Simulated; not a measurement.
Task: Spin polarisation of the 4f5 shell in Pm. Start: [Xe] 4f(up 2.5, down 2.5) 6s2; electrons of 4f are moved from spin down to spin up, other shells keep equal spins. Calculated with a radial shooting solver on a logarithmic mesh with Libxc functionals: scalar-relativistic Kohn-Sham, PBEsol, spin-polarised, spherical densities, point nucleus. Estimate the energy gained and the exchange splitting at a moment of 5 Bohr magnetons.

Result: At moment 5 the spin-polarisation energy is -4.010 eV and the 4f exchange splitting 3.169 eV, that is 0.634 eV per Bohr magneton; E = -I m^2/4 would give I = 0.642 eV.

Time and hardware: of two timed runs behind this, the shorter needed 0.36 s of wall time and the longer 0.37 s, on one thread (processor not recorded).
